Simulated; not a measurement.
`[SiH3]C1=CC1Cl` + `C=C[SiH](O)O` → `O[SiH](O)/C=C/[SiH3]` + `ClC1C=C1`  (formal exchange of groups at the Si–C bond)

Isolated molecules relaxed with PBE0-D4/def2-TZVP; ΔE leaves out vibrations. CCSD(T)/CBS is the MP2 limit (def2-TZVPP, def2-QZVPP) plus CCSD(T) − MP2 in def2-TZVPP, frozen cores. Functionals use def2-TZVPP. Each species was taken in one conformer, which may not be the lowest.

```tsv
level	ΔE (kcal/mol)	difference from CCSD(T)/CBS
PBE-D4	6.8	-0.5
PBE0-D4	6.9	-0.4
B2PLYP	7.5	0.2
PBE	6.7	-0.6
PBE0	6.8	-0.5
MP2/def2-TZVPP	7.9	0.6
HF/def2-QZVPP	7.8	0.5
MP2/def2-QZVPP	7.8	0.5
HF/CBS(def2)	7.8	0.5
CCSD/CBS(def2)	7.2	-0.1
CCSD(T)/CBS	7.3	0
```

Largest T1 diagnostic among the species: 0.012.

CCSD(T)/CBS has its own doubt, a few kJ/mol and more with outer-core shells, so smaller differences from it don't rank the levels.

Wall-clock times of runs on species here: PBE0-D4/def2-TZVP vibrational analysis (2 runs), 76 s to 2.1 min each. They ran on 2 to 4 threads of Arm Neoverse V1 or Arm Neoverse V2. Shared hosts; development build.
